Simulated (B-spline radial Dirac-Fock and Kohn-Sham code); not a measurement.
## Form factor and incoherent scattering function of Os⁺

System: the Os⁺ ion, configuration [Xe] 4f14 5d5 6s2 (not the ground configuration).

Level of theory: Dirac-Fock densities; a B-spline atomic structure program. f₀ is the Fourier transform of the spherical electron density, S the Waller-Hartree incoherent function, and s = sin θ/λ. The electron scattering factor follows from the Mott-Bethe formula f_e = 0.023934 Å⁻¹·(Z − f₀)/s².

```csv
s (Å⁻¹),f₀,S,f_e (Å)
0,75.000,0.000,–
0.1,71.356,4.009,11.116
0.12,70.018,5.136,9.942
0.14,68.594,6.220,9.044
0.17,66.377,7.772,7.970
0.21,63.397,9.772,6.840
0.25,60.487,11.736,5.941
0.31,56.332,14.572,4.898
0.37,52.466,17.238,4.114
0.45,47.779,20.570,3.336
0.55,42.650,24.370,2.639
0.66,37.822,27.977,2.098
0.81,32.308,32.069,1.594
0.98,27.243,36.034,1.215
1.18,22.690,40.136,0.916
1.44,18.699,44.806,0.661
1.74,15.906,49.429,0.475
2.11,13.615,53.937,0.335
2.56,11.234,57.847,0.237
3.1,8.719,61.110,0.168
3.76,6.577,63.973,0.118
4.56,5.220,66.485,0.081
5.52,4.378,68.625,0.056
```

f₀ starts at the number of electrons, 75, and has fallen to half at s ≈ 0.67 Å⁻¹. The sum of ⟨r²⟩ over the electrons is 56.56 bohr². For an ion f_e diverges as s goes to zero, because of the net charge.

Values without a named source are computed, but for edge energies of neutral atoms, which are taken from tables.
